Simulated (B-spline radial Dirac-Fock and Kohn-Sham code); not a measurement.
# Form factor and incoherent scattering function of Ne⁹⁺

System: neon as Ne⁹⁺, configuration 1s1.

The run's input, task.json:

```json
{"items": [{
  "Z": 10,
  "q": 9,
  "cfg": [[1, 0, 1]],
  "A": 20,
  "rrms": 3.0055,
  "do": ["scatter"],
  "s": [0.0, 0.1, 0.12, 0.15, 0.18, 0.21, 0.26, 0.31, 0.38, 0.46, 0.56, 0.67, 0.82, 0.99, 1.2, 1.45, 1.75, 2.12, 2.57, 3.11, 3.77, 4.57, 5.53],
  "pz": [0, 0.1, 0.15, 0.22, 0.32, 0.47, 0.68, 1.0, 1.5, 2.2, 3.2, 4.7, 6.8, 10.0, 15.0, 22.0, 32.0, 47.0, 69.0, 100.0, 150.0],
  "hv_scatter": [2000, 10000, 17479.3, 20000, 50000, 100000, 500000, 1000000]
}]}
```

Launch: `python xray_run.py task.json out`

These are calculated numbers from a radial atomic solver; the model is relativistic Hartree-Fock (Dirac-Fock) wave functions, averaged over the configuration. f₀ is the Fourier transform of the spherical electron density, S the Waller-Hartree incoherent function, and s = sin θ/λ.

```csv
s (Å⁻¹),f₀,S
0,1.000,0.000
0.1,0.998,0.004
0.12,0.997,0.006
0.15,0.995,0.010
0.18,0.993,0.014
0.21,0.990,0.019
0.26,0.985,0.029
0.31,0.979,0.041
0.38,0.969,0.061
0.46,0.955,0.088
0.56,0.934,0.127
0.67,0.908,0.176
0.82,0.867,0.249
0.99,0.815,0.336
1.2,0.745,0.445
1.45,0.659,0.565
1.75,0.559,0.687
2.12,0.447,0.800
2.57,0.335,0.888
3.11,0.235,0.945
3.77,0.152,0.977
4.57,0.092,0.992
5.53,0.053,0.997
```

f₀ starts at the number of electrons, 1, and has fallen to half at s ≈ 1.95 Å⁻¹. The sum of ⟨r²⟩ over the electrons is 0.02991 bohr².
